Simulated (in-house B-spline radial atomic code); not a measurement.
Radial electron density of Hs7+, [Xe] 4f14 5d10 5f14 6s2 (6p1/2)1 (6p3/2)4 (6d5/2)1 (7p3/2)1. Computed with a radial B-spline atomic code at the basis-set limit: Dirac-Hartree-Fock, average of the jj configuration, Fermi nucleus of rms radius 5.96664 fm.

Columns: r (bohr), 4πr²n(r) (electrons per bohr), bar.

```
0.000185    7.117 #
0.000233    9.891 ##
0.000293     13.5 ###
0.000369    18.22 ####
0.000464    24.26 #####
0.000584    31.97 ######
0.000735    41.67 ########
0.000925    53.66 ###########
 0.00116    67.98 ##############
 0.00146    85.11 #################
 0.00184    104.8 #####################
 0.00232    126.1 #########################
 0.00292    147.5 ##############################
 0.00367    166.8 ##################################
 0.00462    181.5 ####################################
 0.00581    188.5 ######################################
 0.00731    186.4 #####################################
 0.00919    176.6 ###################################
  0.0116    164.4 #################################
  0.0146    159.5 ################################
  0.0183      169 ##################################
   0.023    191.9 #######################################
   0.029    213.6 ###########################################
  0.0365    214.2 ###########################################
  0.0459    193.2 #######################################
  0.0578    178.5 ####################################
  0.0727    195.7 #######################################
  0.0914    218.9 ############################################
   0.115    199.4 ########################################
   0.145      156 ###############################
   0.182    154.2 ###############################
   0.229    169.4 ##################################
   0.288    133.2 ###########################
   0.363    78.79 ################
   0.456    65.66 #############
   0.574    65.76 #############
   0.723    49.88 ##########
   0.909    31.06 ######
    1.14     17.8 ####
    1.44    8.171 ##
    1.81    2.905 #
    2.28    1.151 
    2.87   0.5952 
    3.61    0.193 
    4.54  0.02601 
    5.71 0.001162 
    7.19 1.297e-05 
    9.04 2.838e-08
```

On this grid the curve has 5 maxima, near 0.00581, 0.0365, 0.0914, 0.229, 0.574 bohr.

The 6d5/2 radial function P(r) = rR(r), positive near the nucleus, with its small component Q(r) (sign convention: Q ≈ (P' + κP/r)/2c):

```tsv
r (bohr)	P	Q
0.00462	0.001018	-0.0001348
0.00731	0.003496	-0.000461
0.0116	0.01144	-0.001504
0.0183	0.03384	-0.004446
0.029	0.08785	-0.01163
0.0459	0.1801	-0.02461
0.0727	0.2394	-0.03702
0.115	0.07593	-0.02882
0.182	-0.277	0.005606
0.288	-0.1577	0.02044
0.456	0.442	-0.004404
0.723	0.1426	-0.01192
1.14	-0.7734	0.002954
1.81	-0.8143	0.00708
2.87	-0.2292	0.002136
4.54	-0.01244	0.0001168
```

Time and hardware: the calculation behind this took 2 s (wall time) on one thread (processor not recorded).
